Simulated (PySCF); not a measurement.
Isomers of C5H14OSi2, from PySCF, PBE0-D3(BJ)/def2-SVP geometry optimisation, gas phase. One conformer each, no zero-point energy, no frequencies.

**Question.** Which isomer lies lowest at this level?
A. `[CH3:1][CH2:2][O:3][Si@H:4]([CH3:5])/[CH:6]=[CH:7]\[SiH3:8]` with C1–C2–O3–Si4 171°, C2–O3–Si4–C5 -165°, O3–Si4–C6–C7 33°: A = 1335, B = 1169, C = 789.9 MHz, dipole 1.05 D
B. `[CH3:1][CH2:2][O:3][Si@@H:4]([CH3:5])/[CH:6]=[CH:7]/[SiH3:8]` with C1–C2–O3–Si4 169°, C2–O3–Si4–C5 67°, O3–Si4–C6–C7 -129°: A = 2724, B = 508.4, C = 451.4 MHz, dipole 1.48 D
C. `[CH3:1][CH2:2][CH2:3][Si:4]1([O:5][SiH3:6])[CH2:7][CH2:8]1` with C1–C2–C3–Si4 180°, C2–C3–Si4–O5 -179°, C3–Si4–O5–Si6 -175°: A = 2632, B = 668.2, C = 567.6 MHz, dipole 0.73 D
D. `[CH3:1][CH:2]([CH3:3])[O:4][CH:5]1[SiH2:6][CH2:7][SiH2:8]1` with C1–C2–O4–C5 71°, C2–O4–C5–Si6 59°, O4–C5–Si6–C7 145°, C5–Si6–C7–Si8 -22°, Si6–C7–Si8–C5 22°, O4–C5–Si8–C7 -149°: A = 2638, B = 783.6, C = 710.6 MHz, dipole 1.23 D
E. `[CH2:1]=[CH:2][CH2:3][Si:4]([CH3:5])([CH3:6])[O:7][SiH3:8]` with C1–C2–C3–Si4 -105°, C2–C3–Si4–C5 -57°, C3–Si4–O7–Si8 -30°: A = 1414, B = 1165, C = 821.0 MHz, dipole 1.30 D

**Answer.** E. That is `O([SiH3])[Si](CC=C)(C)C`, 22.7 kcal/mol below the next.

```tsv
SMILES	mapped SMILES	E (Eh)	relative (kcal/mol)	relative (kJ/mol)	dipole (D)
C=CC[Si](C)(C)O[SiH3]	[CH2:1]=[CH:2][CH2:3][Si:4]([CH3:5])([CH3:6])[O:7][SiH3:8]	-852.31940	0.0	0.0	1.30
CCC[Si]1(O[SiH3])CC1	[CH3:1][CH2:2][CH2:3][Si:4]1([O:5][SiH3:6])[CH2:7][CH2:8]1	-852.28321	22.7	95.0	0.73
CCO[Si@H](C)/C=C\[SiH3]	[CH3:1][CH2:2][O:3][Si@H:4]([CH3:5])/[CH:6]=[CH:7]\[SiH3:8]	-852.24986	43.6	182.6	1.05
CCO[Si@@H](C)/C=C/[SiH3]	[CH3:1][CH2:2][O:3][Si@@H:4]([CH3:5])/[CH:6]=[CH:7]/[SiH3:8]	-852.24889	44.2	185.1	1.48
CC(C)OC1[SiH2]C[SiH2]1	[CH3:1][CH:2]([CH3:3])[O:4][CH:5]1[SiH2:6][CH2:7][SiH2:8]1	-852.21782	63.7	266.7	1.23
```

As drawn, the lowest has an Si–O bond and a C=C bond outside aromatic rings, which the highest lacks; the highest has a four-membered ring, which the lowest lacks.

Timing: 5 timed runs behind this (PBE0-D3(BJ)/def2-SVP geometry optimisation; inputs of 22 atoms) took 5 to 10 min of wall time each (median 6.8 min), on one thread of Arm Neoverse N1. The hosts were shared with other jobs.
